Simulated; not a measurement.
Reactions of `[OH][Hf]([SH])([SH])[SH]`.

Computed with an electronic-structure code on PBE0-D4/def2-TZVP structures; ΔE is electronic, products minus reactants. CBS: MP2 limit from def2 TZ/QZ plus the TZ coupled-cluster correction, frozen cores. This one scheme is used for every species. def2 core potentials past Kr. For Br, Hf, In, Te, Y outer-core shells are correlated without core-valence functions, which leaves a few kJ/mol of doubt a bond. Scalar relativity is left out up to krypton. Each species was taken in one conformer, which may not be the lowest.

(1) Order these by ΔE at CCSD(T)/CBS, lowest first. (Best estimate.)
A. `[OH][Hf]([SH])([SH])[SH]` + H₂S → `[SH][Hf]([SH])([SH])[SH]` + H₂O
B. `[OH][Hf]([SH])([SH])[SH]` + `[CH3][Y]([CH3])[F]` → `[F][Hf]([SH])([SH])[SH]` + `[CH3][Y]([CH3])[OH]`
C. `[OH][Hf]([SH])([SH])[SH]` + `[NH2][In]([OH])[Br]` → `[OH][Hf]([OH])([SH])[SH]` + `[NH2][In]([SH])[Br]`
D. `[OH][Hf]([SH])([SH])[SH]` + `O[Si](O)(S)[TeH]` → `[SH][Hf]([SH])([SH])[SH]` + `O[Si](O)(O)[TeH]`
E. `[OH][Hf]([SH])([SH])[SH]` + HCl → `[SH][Hf]([SH])([SH])[Cl]` + H₂O
F. `[OH][Hf]([SH])([SH])[SH]` + H₂O → `[OH][Hf]([OH])([SH])[SH]` + H₂S

Largest T1 diagnostic: 0.017, for `[SH][Hf]([SH])([SH])[SH]`.

Answers

(1) C (-24.8 kcal/mol), F (-9.3 kcal/mol), E (-5.9 kcal/mol), D (-0.3 kcal/mol), B (+4.4 kcal/mol), A (+10.5 kcal/mol).

Wall times of runs on species here: PBE0-D4/def2-TZVP vibrational analysis (13 runs), 0.8 s to 4.3 min each. They ran on 2 to 4 threads of various AMD EPYC, Arm Neoverse and Intel Xeon processors (where recorded), plus one NVIDIA H100 GPU for 2 of the runs. Some shared hosts and GPUs; development build.
